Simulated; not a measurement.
**Molecular dynamics of CH₈BFSSi₂**

input.yaml

```yaml
crystal:
  periodic: [false, false, false]
  atoms:
    - { symbol: B, position_ang: [-2.341192, -0.752705, 0.453374] }
    - { symbol: S, position_ang: [-1.974625, 0.910767, 0.81961] }
    - { symbol: Si, position_ang: [-0.546075, 1.394816, -0.769134] }
    - { symbol: F, position_ang: [-1.366638, 1.414639, -2.215862] }
    - { symbol: Si, position_ang: [1.218563, -0.049983, -0.762941] }
    - { symbol: C, position_ang: [1.63766, -0.527312, 1.016805] }
    - { symbol: H, position_ang: [-3.119687, -1.304499, 1.143485] }
    - { symbol: H, position_ang: [-1.860774, -1.334906, -0.451725] }
    - { symbol: H, position_ang: [-0.124753, 2.772357, -0.472067] }
    - { symbol: H, position_ang: [2.379436, 0.5853, -1.381944] }
    - { symbol: H, position_ang: [0.904124, -1.249482, -1.532128] }
    - { symbol: H, position_ang: [0.772851, -0.998334, 1.520002] }
    - { symbol: H, position_ang: [1.932192, 0.356428, 1.612808] }
    - { symbol: H, position_ang: [2.476018, -1.246288, 1.048517] }
magnetization:
  spin_polarized: true
basis:
  gaussian: { orbitals: STO-3G }
hamiltonian:
  xc: revpbe
  dispersion: d4
md:
  timestep: 0.5
  n_steps: 73
  ensemble: nve
  temperature: 500.0
  initial_velocities: maxwell_boltzmann
  seed: 363207
```

Run as:

```bash
$ dft run input.yaml --threads 1 --pin off --max-ram 2048MiB --backend cpu --events-out ev --progress --plain --runs-dir out
```

It starts from a partly relaxed structure (largest force component 0.07 eV/Å).

Output, in part (step lines, the closing report, with atoms numbered from 0):

```
md step     0: t =     0.00 fs  T =   500.0 K  F+E_penalty+E_count = -30784.91328840 eV  E_kin = 0.775560 eV  conserved = -30784.13772841 eV  (26 SCF iters)
[... lines left out ...]
Total energy: -30784.56084343 eV, -1131.3117444712 hartree
Atom 0 at    -2.223969    -0.736890     0.444587 Å, force    -0.345399     0.419774     0.736116 eV/Å
Atom 1 at    -1.851453     0.914930     0.912774 Å, force     0.205881    -0.476980    -1.047242 eV/Å
Atom 2 at    -0.580921     1.280765    -0.882882 Å, force     0.996623     2.020214     0.979618 eV/Å
Atom 3 at    -1.476417     1.505367    -2.252076 Å, force    -0.320842    -0.564050    -0.308451 eV/Å
Atom 4 at     1.315665    -0.020833    -0.744217 Å, force    -0.933790     0.437540    -0.619696 eV/Å
Atom 5 at     1.276524    -0.521017     1.052858 Å, force    -0.125353    -1.681620    -0.160761 eV/Å
Atom 6 at    -2.899034    -1.390917     1.168619 Å, force     0.142048     0.046668    -0.254209 eV/Å
Atom 7 at    -1.812211    -1.162729    -0.565093 Å, force    -0.005845    -0.350047    -0.143817 eV/Å
Atom 8 at    -0.062730     2.691988    -0.651284 Å, force    -0.332143    -0.834449     0.036949 eV/Å
Atom 9 at     2.484611     0.808006    -1.032062 Å, force    -0.045933    -0.063395     0.039246 eV/Å
Atom 10 at     1.303557    -1.148019    -1.664464 Å, force     0.074143    -0.158400     0.068178 eV/Å
Atom 11 at     0.320404    -1.045078     1.325490 Å, force     0.571354     0.464607    -0.207297 eV/Å
Atom 12 at     1.394272     0.348498     1.688863 Å, force     0.105555     0.553295     0.608806 eV/Å
Atom 13 at     2.093534    -1.242686     1.248495 Å, force     0.013699     0.186843     0.272559 eV/Å
Dipole moment:     0.364867     0.128698    -0.138370 e Å
```

The steps, from the saved trajectory:

| time (fs) | T (K) | potential energy less start (eV) | conserved less start (meV/atom) |
| --- | --- | --- | --- |
| 0.0 | 500 | 0.000 | 0.00 |
| 1.0 | 486 | 0.022 | 0.02 |
| 2.0 | 454 | 0.072 | 0.06 |
| 3.0 | 425 | 0.117 | 0.07 |
| 4.0 | 406 | 0.146 | 0.05 |
| 5.0 | 388 | 0.174 | 0.03 |
| 6.0 | 361 | 0.216 | 0.04 |
| 7.0 | 327 | 0.269 | 0.07 |
| 8.0 | 302 | 0.309 | 0.08 |
| 9.0 | 289 | 0.329 | 0.06 |
| 10.0 | 281 | 0.340 | 0.05 |
| 11.0 | 273 | 0.353 | 0.06 |
| 12.0 | 268 | 0.361 | 0.07 |
| 13.0 | 270 | 0.358 | 0.06 |
| 14.0 | 275 | 0.350 | 0.04 |
| 15.0 | 273 | 0.352 | 0.04 |
| 16.0 | 265 | 0.365 | 0.06 |
| 17.0 | 260 | 0.373 | 0.07 |
| 18.0 | 266 | 0.364 | 0.06 |
| 19.0 | 275 | 0.350 | 0.03 |
| 20.0 | 272 | 0.354 | 0.02 |
| 21.0 | 254 | 0.383 | 0.05 |
| 22.0 | 231 | 0.418 | 0.07 |
| 23.0 | 216 | 0.442 | 0.07 |
| 24.0 | 207 | 0.455 | 0.05 |
| 25.0 | 200 | 0.465 | 0.05 |
| 26.0 | 191 | 0.480 | 0.06 |
| 27.0 | 184 | 0.490 | 0.07 |
| 28.0 | 185 | 0.489 | 0.06 |
| 29.0 | 192 | 0.478 | 0.06 |
| 30.0 | 202 | 0.463 | 0.06 |
| 31.0 | 216 | 0.441 | 0.07 |
| 32.0 | 239 | 0.406 | 0.06 |
| 33.0 | 265 | 0.365 | 0.04 |
| 34.0 | 283 | 0.337 | 0.02 |
| 35.0 | 286 | 0.333 | 0.03 |
| 36.0 | 278 | 0.346 | 0.06 |

All steps were run. The conserved energy stayed within 0.077 meV per atom of its start (net change 0.068 meV per atom), so the integration is sound. A run of 0.036 ps of so small a system gives no equilibrium averages. Limits of this set-up: minimal basis.

The same pairs are bonded in the first frame and the last. Pairs count as bonded within 1.25 times the sum of covalent radii (0.12 Å more for H–H).

Last frame:

```xyz
14
Properties=species:S:1:pos:R:3
B -2.224 -0.737 0.445
S -1.851 0.915 0.913
Si -0.581 1.281 -0.883
F -1.476 1.505 -2.252
Si 1.316 -0.021 -0.744
C 1.276 -0.521 1.053
H -2.899 -1.391 1.169
H -1.812 -1.163 -0.565
H -0.063 2.692 -0.651
H 2.485 0.808 -1.032
H 1.304 -1.148 -1.665
H 0.320 -1.045 1.325
H 1.394 0.348 1.689
H 2.094 -1.243 1.248
```

Time of the run: 6 min on 1 thread of Arm Neoverse V2 (shared host), peak memory 0.14 GiB.
